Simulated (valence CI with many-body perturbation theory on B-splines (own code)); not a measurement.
# Bk XC: calculated level list

Level of theory: configuration interaction combined with many-body perturbation theory (CI+MBPT): six valence electrons over a frozen Dirac-Fock core [He], a basis of 9 s, 9 p, 8 d, 6 f, 3 g, 1 h functions for each j, with the one-electron correlation potential Σ1, the two-electron term Σ2, the three-electron term Σ3, Breit, model QED; selected CI, second order for the rest, scaled by the run's own slope (own B-spline code, finite nucleus).

The last digits are not significant, and no measured levels were compared; by estimate large intervals hold to a few tenths of a per cent, small ones and those within an open d or f shell to about a per cent. Among the levels kept, up to 1800 cm⁻¹ of a level comes from second order outside the variational space, and about a tenth of that is noise between levels of different J, which matters for small intervals.

Levels 1 to 45 of 50, with energies above the lowest level, (2s^2 2p1/2^2 2p3/2^2) J=2. "Leading %" is the weight of the configuration and term that name the level; weights of strongly mixed levels are sums over their largest components and can fall short, and the name can then belong to a minority configuration. In the jj column 3d3/2^4 stands for four electrons in 3d with j = 3/2. Lifetimes count E1, E2, E3, M1 and M2 decay at the calculated energies, and are blank where another channel may lead or the interval is too uncertain; long ones can be off by a factor of two.

```
No.  Configuration  Term  J  E (eV)  Leading %  Lifetime                        Leading jj      g
  1        2s2 2p4    3P  2       0         67                2s^2 2p1/2^2 2p3/2^2 (100 %)  1.274
  2        2s2 2p4    1S  0      93         66   4.64 ms      2s^2 2p1/2^2 2p3/2^2 (100 %)       
  3        2s2 2p4    3P  1    5144        100    748 fs        2s^2 2p1/2 2p3/2^3 (100 %)  1.446
  4        2s2 2p4    1D  2    5159         67   1.67 ps        2s^2 2p1/2 2p3/2^3 (100 %)  1.093
  5         2s 2p5   3P°  2    5779        100   6.04 fs        2s 2p1/2^2 2p3/2^3 (100 %)  1.431
  6         2s 2p5   1P°  1    5906         65   2.49 fs        2s 2p1/2^2 2p3/2^3 (100 %)  1.118
  7        2s2 2p4    3P  0   10366         66    255 fs              2s^2 2p3/2^4 (100 %)       
  8         2s 2p5   3P°  0   10948        100   3.00 fs          2s 2p1/2 2p3/2^4 (100 %)       
  9         2s 2p5   3P°  1   10992         65   2.91 fs          2s 2p1/2 2p3/2^4 (100 %)  1.233
 10            2p6    1S  0   11739        100   1.50 fs           2p1/2^2 2p3/2^4 (100 %)       
 11     2s2 2p3 3s   3P°  2   14672         50   2.08 fs     2s^2 2p1/2^2 2p3/2 3s (100 %)  1.449
 12     2s2 2p3 3s   1P°  1   14685         33    896 as     2s^2 2p1/2^2 2p3/2 3s (100 %)  1.102
 13     2s2 2p3 3p    3D  2   14865         26   81.5 fs  2s^2 2p1/2^2 2p3/2 3p1/2 (100 %)  1.115
 14     2s2 2p3 3p    3P  1   14865         33    127 fs  2s^2 2p1/2^2 2p3/2 3p1/2 (100 %)  1.434
 15     2s2 2p3 3p    3D  3   16348         51   31.6 fs  2s^2 2p1/2^2 2p3/2 3p3/2 (100 %)  1.292
 16     2s2 2p3 3p    3P  1   16350         34   31.9 fs  2s^2 2p1/2^2 2p3/2 3p3/2 (100 %)  1.296
 17     2s2 2p3 3p    3P  2   16392         46   32.3 fs  2s^2 2p1/2^2 2p3/2 3p3/2 (100 %)  1.289
 18     2s2 2p3 3p    3P  0   16432         68   22.5 fs  2s^2 2p1/2^2 2p3/2 3p3/2 (100 %)       
 19     2s2 2p3 3d   3D°  2   16518         33   1.86 fs  2s^2 2p1/2^2 2p3/2 3d3/2 (100 %)  1.015
 20     2s2 2p3 3d   3F°  3   16527         27   4.76 fs  2s^2 2p1/2^2 2p3/2 3d3/2 (100 %)  1.031
 21     2s2 2p3 3d   3D°  1   16534         37    768 as  2s^2 2p1/2^2 2p3/2 3d3/2 (100 %)  1.034
 22     2s2 2p3 3d   3P°  0   16545         66   54.2 fs  2s^2 2p1/2^2 2p3/2 3d3/2 (100 %)       
 23     2s2 2p3 3d   3F°  4   16847         52    747 fs  2s^2 2p1/2^2 2p3/2 3d5/2 (100 %)  1.213
 24     2s2 2p3 3d   3D°  2   16864         34    315 as  2s^2 2p1/2^2 2p3/2 3d5/2 (100 %)  1.193
 25     2s2 2p3 3d   3D°  3   16883         49    140 as  2s^2 2p1/2^2 2p3/2 3d5/2 (100 %)  1.197
 26     2s2 2p3 3d   1P°  1   16904         31    207 as  2s^2 2p1/2^2 2p3/2 3d5/2 (100 %)  1.092
 27     2s2 2p3 3s   5S°  2   19805         54   4.10 fs     2s^2 2p1/2 2p3/2^2 3s (100 %)  1.554
 28     2s2 2p3 3s   3S°  1   19822         56    882 as     2s^2 2p1/2 2p3/2^2 3s (100 %)  1.272
 29     2s2 2p3 3s   3D°  3   19825        100   3.12 fs     2s^2 2p1/2 2p3/2^2 3s (100 %)  1.269
 30     2s2 2p3 3s   1D°  2   19840         68    949 as     2s^2 2p1/2 2p3/2^2 3s (100 %)  0.986
 31     2s2 2p3 3s   3P°  0   19915        100   2.04 fs     2s^2 2p1/2 2p3/2^2 3s (100 %)       
 32     2s2 2p3 3s   3P°  1   19918         67   1.55 fs     2s^2 2p1/2 2p3/2^2 3s (100 %)  1.267
 33     2s2 2p3 3p    5P  1   19989         46    189 fs  2s^2 2p1/2 2p3/2^2 3p1/2 (100 %)  1.608
 34     2s2 2p3 3p    3F  2   19996         33    128 fs  2s^2 2p1/2 2p3/2^2 3p1/2 (100 %)  1.163
 35     2s2 2p3 3p    3F  3   20008         44    102 fs  2s^2 2p1/2 2p3/2^2 3p1/2 (100 %)  1.047
 36     2s2 2p3 3p    3P  2   20083         49   74.9 fs   2s^2 2p1/2 2p3/2^2 3p1/2 (99 %)  1.268
 37     2s2 2p3 3p    3D  1   20094         74    120 fs  2s^2 2p1/2 2p3/2^2 3p1/2 (100 %)  0.599
 38     2s2 2p3 3p    3P  0   20176         66   75.8 fs   2s^2 2p1/2 2p3/2^2 3p1/2 (99 %)       
 39      2s 2p4 3s    5P  3   20356         68   4.67 fs     2s 2p1/2^2 2p3/2^2 3s (100 %)  1.497
 40      2s 2p4 3s    3P  2   20403         57    983 as     2s 2p1/2^2 2p3/2^2 3s (100 %)  1.330
 41      2s 2p4 3s    3S  1   20521         66   1.50 fs     2s 2p1/2^2 2p3/2^2 3s (100 %)  1.944
 42      2s 2p4 3s    1P  1   20533         36    755 as     2s 2p1/2^2 2p3/2^2 3s (100 %)  0.938
 43      2s 2p4 3s    3P  2   20545         58   2.04 fs     2s 2p1/2^2 2p3/2^2 3s (100 %)  1.329
 44      2s 2p4 3p   3D°  3   20556         41    568 as  2s 2p1/2^2 2p3/2^2 3p1/2 (100 %)  1.275
 45      2s 2p4 3p   5P°  2   20559         29   1.32 fs  2s 2p1/2^2 2p3/2^2 3p1/2 (100 %)  1.535
```

The ionisation energy to 2s2 2p3 2P°_3/2 of the next ion comes out as 29334 eV (NIST: 29300 ± 300 eV (theoretical)). All 50 levels together are meant to be complete up to 20887 eV.

The calculation behind this took 4.7 min (wall time) on one thread of Intel Xeon at 2.3 GHz. The host was shared with other jobs.
